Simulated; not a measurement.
System: CH$_{5}$, charge 0, doublet.
wB97X-D3(BJ)/def2-SVP geometry:
```xyz
6

C      0.0000     0.0000     0.0000
H      0.6041     0.4509    -1.1055
H      0.5603     0.7291     0.6036
H     -0.9780     0.2723    -0.4233
H      0.4177    -1.0014    -0.1803
H     -0.6041    -0.4509     1.1055
```
Charge 0, spin multiplicity 2.

Hartree-Fock and CCSD(T) correlation energies in hartree. UHF or UKS for unpaired electrons; spin-orbit terms are left out. Cores are frozen in correlated methods. No relativity. The UHF reference of CH5 (saddle point or complex, doublet) is spin-contaminated (<S^2> up to 0.06 over the pure value in the sets run).

```json
[
 {"basis": "cc-pVTZ", "X": "3", "E(HF)": "-40.62792", "E(corr, CCSD(T))": "-0.24887"},
 {"basis": "cc-pVQZ", "X": "4", "E(HF)": "-40.63095", "E(corr, CCSD(T))": "-0.25964"},
 {"basis": "cc-pV5Z", "X": "5", "E(HF)": "-40.63180", "E(corr, CCSD(T))": "withheld"}
]
```

Task: Fit E(corr) = E∞ + A/X³ to X = 3 and 4, predict X = 5, and compare with the run.

Result: A = (-0.24887 - (-0.25964))/(1/27 - 1/64) = 0.5030; E∞ = -0.25964 - A/64 = -0.26750; at X = 5, E∞ + A/125 = -0.26348. The run gave -0.26279, 0.69 mEh above the prediction. The same form on X = 4 and 5 gives E∞ = -0.26609, 1.40 mEh above the first estimate.
